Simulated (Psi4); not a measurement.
C6H13, charge +1, singlet, at a GFN2-xTB geometry (a state made from the parent by changing its charge); B3LYP/STO-3G (Psi4).

Psi4 was given this input:
```
memory 2 GB

molecule mol {
1 1
  C     2.295430   -0.421886    0.880919
  C     1.546876   -0.126130   -0.307409
  C     0.441087    0.756802   -0.378294
  C    -0.901946   -0.144096   -0.448338
  C    -2.035779    0.789880   -0.828142
  C    -1.144128   -0.808565    0.891168
  H     1.899504    0.041530    1.781743
  H     2.450162   -1.498402    1.008494
  H     3.321290   -0.057493    0.717056
  H     1.815897   -0.670914   -1.208841
  H     0.342936    1.419340    0.479996
  H     0.415968    1.302532   -1.322352
  H    -0.760644   -0.893413   -1.229772
  H    -2.955800    0.209293   -0.875091
  H    -2.170598    1.574224   -0.088009
  H    -1.882519    1.245159   -1.802596
  H    -1.219364   -0.075096    1.690328
  H    -2.092669   -1.340838    0.847397
  H    -0.373399   -1.531944    1.142214
}

set basis sto-3g
set reference rks

energy('b3lyp')
print_variables()
```

It wrote (shortened):

```
   => Loading Basis Set <=

    Name: STO-3G
    Role: ORBITAL
    Keyword: BASIS

         ---------------------------------------------------------
                                   SCF
               by Justin Turney, Rob Parrish, Andy Simmonett
                          and Daniel G. A. Smith
                              RKS Reference
         ---------------------------------------------------------

  ==> Geometry <==

    Molecular point group: c1
    Full point group: C1

    Geometry (in Angstrom), charge = 1, multiplicity = 1:

       Center              X                  Y                   Z               Mass
    ------------   -----------------  -----------------  -----------------  -----------------
         C            2.281331793607    -0.425104244020     0.894216733047    12.000000000000
         C            1.532777793607    -0.129348244020    -0.294111266953    12.000000000000
         C            0.426988793607     0.753583755980    -0.364996266953    12.000000000000
         C           -0.916044206393    -0.147314244020    -0.435040266953    12.000000000000
         C           -2.049877206393     0.786661755980    -0.814844266953    12.000000000000
         C           -1.158226206393    -0.811783244020     0.904465733047    12.000000000000
         H            1.885405793607     0.038311755980     1.795040733047     1.007825032230
         H            2.436063793607    -1.501620244020     1.021791733047     1.007825032230
         H            3.307191793607    -0.060711244020     0.730353733047     1.007825032230
         H            1.801798793607    -0.674132244020    -1.195543266953     1.007825032230
         H            0.328837793607     1.416121755980     0.493293733047     1.007825032230
         H            0.401869793607     1.299313755980    -1.309054266953     1.007825032230
         H           -0.774742206393    -0.896631244020    -1.216474266953     1.007825032230
         H           -2.969898206393     0.206074755980    -0.861793266953     1.007825032230
         H           -2.184696206393     1.571005755980    -0.074711266953     1.007825032230
         H           -1.896617206393     1.241940755980    -1.789298266953     1.007825032230
         H           -1.233462206393    -0.078314244020     1.703625733047     1.007825032230
         H           -2.106767206393    -1.344056244020     0.860694733047     1.007825032230
         H           -0.387497206393    -1.535162244020     1.155511733047     1.007825032230

  Running in c1 symmetry.

  Rotational constants: A =      0.21409  B =      0.06858  C =      0.05744 [cm^-1]
  Rotational constants: A =   6418.18936  B =   2056.02546  C =   1722.12243 [MHz]
  Nuclear repulsion =  249.514470934656458

  Charge       = 1
  Multiplicity = 1
  Electrons    = 48
  Nalpha       = 24
  Nbeta        = 24

  ==> Algorithm <==

  SCF Algorithm Type is DF.
  DIIS enabled.
  MOM disabled.
  Fractional occupation disabled.
  Guess Type is SAD.
  Energy threshold   = 1.00e-06
  Density threshold  = 1.00e-06
  Integral threshold = 1.00e-12

  ==> Primary Basis <==

  Basis Set: STO-3G
    Blend: STO-3G
    Number of shells: 31
    Number of basis functions: 43
    Number of Cartesian functions: 43
    Spherical Harmonics?: true
    Max angular momentum: 1

  ==> DFT Potential <==

   => LibXC <=

    Version 7.1.2
    S. Lehtola, C. Steigemann, M. J. T. Oliveira, and M. A. L. Marques,  SoftwareX 7, 1–5 (2018) (10.1016/j.softx.2017.11.002)

   => Composite Functional: B3LYP <=

    B3LYP Hyb-GGA Exchange-Correlation Functional

    P. J. Stephens, F. J. Devlin, C. F. Chabalowski, and M. J. Frisch,  J. Phys. Chem. 98, 11623 (1994) (10.1021/j100096a001)

    Deriv               =              1
    GGA                 =           TRUE
    Meta                =          FALSE

    Exchange Hybrid     =           TRUE
    MP2 Hybrid          =          FALSE

   => Exchange Functionals <=

    0.0800   Slater exchange
    0.7200         Becke 88

   => Exact (HF) Exchange <=

    0.2000               HF

   => Correlation Functionals <=

    0.1900   Vosko, Wilk & Nusair (VWN5_RPA)
    0.8100   Lee, Yang & Parr

   => LibXC Density Thresholds  <==

    XC_HYB_GGA_XC_B3LYP:  1.00E-15

   => Molecular Quadrature <=

    Radial Scheme          =       TREUTLER
    Pruning Scheme         =           NONE
    Nuclear Scheme         =       TREUTLER

    Blocking Scheme        =         OCTREE
    BS radius alpha        =              1
    Pruning alpha          =              1
    Radial Points          =             75
    Spherical Points       =            302
    Total Points           =         398391
    Total Blocks           =           2969
    Max Points             =            256
    Max Functions          =             42
    Weights Tolerance      =       1.00E-15

   => Loading Basis Set <=

    Name: (STO-3G AUX)
    Role: JKFIT
    Keyword: DF_BASIS_SCF

  ==> Integral Setup <==

  SCF_SUBTYPE=INCORE selected. In-core MEM_DF algorithm will be used.
  Using in-core AOs.

  ==> MemDFJK: Density-Fitted J/K Matrices <==

    J tasked:                   Yes
    K tasked:                   Yes
    wK tasked:                   No
    Algorithm:                 Core
    Schwarz Cutoff:           1E-12
    Mask sparsity (%):       1.0817
    Fitting Condition:        1E-10

   => Auxiliary Basis Set <=

  Basis Set: (STO-3G AUX)
    Blend: DEF2-UNIVERSAL-JKFIT
    Number of shells: 228
    Number of basis functions: 684
    Number of Cartesian functions: 794
    Spherical Harmonics?: true
    Max angular momentum: 4

  Minimum eigenvalue in the overlap matrix is 1.9325768784E-01.
  Reciprocal condition number of the overlap matrix is 7.2873613815E-02.
    Using symmetric orthogonalization.

  ==> Pre-Iterations <==

  SCF Guess: Superposition of Atomic Densities via on-the-fly atomic UHF (no occupation information).

   -------------------------
    Irrep   Nso     Nmo
   -------------------------
     A         43      43
   -------------------------
    Total      43      43
   -------------------------

  ==> Iterations <==

                           Total Energy        Delta E     RMS |[F,P]|

   @DF-RKS iter SAD:  -230.02403522817050   -2.30024e+02   0.00000e+00
   @DF-RKS iter   1:  -233.31061465327053   -3.28658e+00   6.94405e-03 DIIS/ADIIS
   @DF-RKS iter   2:  -233.28417547824637    2.64392e-02   8.09850e-03 DIIS/ADIIS
   @DF-RKS iter   3:  -233.37119166429432   -8.70162e-02   1.79279e-03 DIIS/ADIIS
   @DF-RKS iter   4:  -233.37516931817638   -3.97765e-03   2.89346e-04 DIIS/ADIIS
   @DF-RKS iter   5:  -233.37525937317716   -9.00550e-05   1.05742e-04 DIIS/ADIIS
   @DF-RKS iter   6:  -233.37527245359388   -1.30804e-05   7.97938e-06 DIIS
   @DF-RKS iter   7:  -233.37527254666531   -9.30714e-08   1.23696e-06 DIIS
   @DF-RKS iter   8:  -233.37527254889071   -2.22539e-09   2.94855e-07 DIIS
  Energy and wave function converged.

  ==> Post-Iterations <==

   Electrons on quadrature grid:
      Ntotal   =   48.0000440215 ; deviation = 4.402e-05

    Orbital Energies [Eh]
    ---------------------

    Doubly Occupied:

       1A    -10.381210     2A    -10.272420     3A    -10.271466
       4A    -10.256960     5A    -10.182185     6A    -10.177776
       7A     -1.052720     8A     -0.967571     9A     -0.898441
      10A     -0.831543    11A     -0.792917    12A     -0.738663
      13A     -0.692981    14A     -0.657294    15A     -0.637965
      16A     -0.608422    17A     -0.589235    18A     -0.585571
      19A     -0.567258    20A     -0.536490    21A     -0.516151
      22A     -0.492380    23A     -0.489487    24A     -0.487229

    Virtual:

      25A     -0.298319    26A      0.102149    27A      0.118886
      28A      0.172708    29A      0.175861    30A      0.195014
      31A      0.207739    32A      0.222758    33A      0.239157
      34A      0.257516    35A      0.273431    36A      0.298692
      37A      0.314600    38A      0.331021    39A      0.335037
      40A      0.348977    41A      0.351784    42A      0.360113
      43A      0.372277

    Final Occupation by Irrep:
              A
    DOCC [    24 ]
    NA   [    24 ]
    NB   [    24 ]

  @DF-RKS Final Energy:  -233.37527254889071

   => Energetics <=

    Nuclear Repulsion Energy =            249.5144709346564582
    One-Electron Energy =                -796.9096095796054442
    Two-Electron Energy =                 343.9531253824384862
    DFT Exchange-Correlation Energy =     -29.9332592863802809
    Empirical Dispersion Energy =           0.0000000000000000
    VV10 Nonlocal Energy =                  0.0000000000000000
    Total Energy =                       -233.3752725488907345

Computation Completed

Properties will be evaluated at   0.000000,   0.000000,   0.000000 [a0]

Properties computed using the SCF density matrix

 Multipole Moments:

 ------------------------------------------------------------------------------------
     Multipole            Electronic (a.u.)      Nuclear  (a.u.)        Total (a.u.)
 ------------------------------------------------------------------------------------

 L = 1.  Multiply by 2.5417464519 to convert [e a0] to [Debye]
 Dipole X            :          2.9704525           -1.3054381            1.6650144
 Dipole Y            :          0.1528313           -0.2979833           -0.1451519
 Dipole Z            :         -1.4033587            1.2313076           -0.1720511
 Magnitude           :                                                    1.6801618

 ------------------------------------------------------------------------------------

  Variable Map:
  ----------------------------------------------------------------------------
  "CURRENT ENERGY"              =>    -233.375272548891
  "CURRENT REFERENCE ENERGY"    =>    -233.375272548891
  "DD SOLVATION ENERGY"         =>       0.000000000000
  "DFT FUNCTIONAL TOTAL ENERGY" =>    -233.375272548891
  "DFT TOTAL ENERGY"            =>    -233.375272548891
  "DFT VV10 ENERGY"             =>       0.000000000000
  "DFT XC ENERGY"               =>     -29.933259286380
  "GRID ELECTRONS ALPHA"        =>      24.000022010765
  "GRID ELECTRONS BETA"         =>      24.000022010765
  "GRID ELECTRONS TOTAL"        =>      48.000044021529
  "NUCLEAR REPULSION ENERGY"    =>     249.514470934656
  "ONE-ELECTRON ENERGY"         =>    -796.909609579605
  "PCM POLARIZATION ENERGY"     =>       0.000000000000
  "PE ENERGY"                   =>       0.000000000000
  "SCF ITERATION ENERGY"        =>    -233.375272548891
  "SCF ITERATIONS"              =>       8.000000000000
  "SCF TOTAL ENERGY"            =>    -233.375272548891
  "TWO-ELECTRON ENERGY"         =>     343.953125382438
  "XC GRID RADIAL POINTS"       =>      75.000000000000
  "XC GRID SPHERICAL POINTS"    =>     302.000000000000
  "XC GRID TOTAL POINTS"        =>  398391.000000000000

  Array Variable Map:
  ----------------------------------------------------------------------------
  "CURRENT DIPOLE"              =>       1.665014378726 ... -0.172051060814 1 by 3
  "SCF DIPOLE"                  =>       1.665014378726 ... -0.172051060814 1 by 3
  "SCF TOTAL ENERGIES"          =>    -230.024035228171 ... -233.375272548891 1 by 9
```
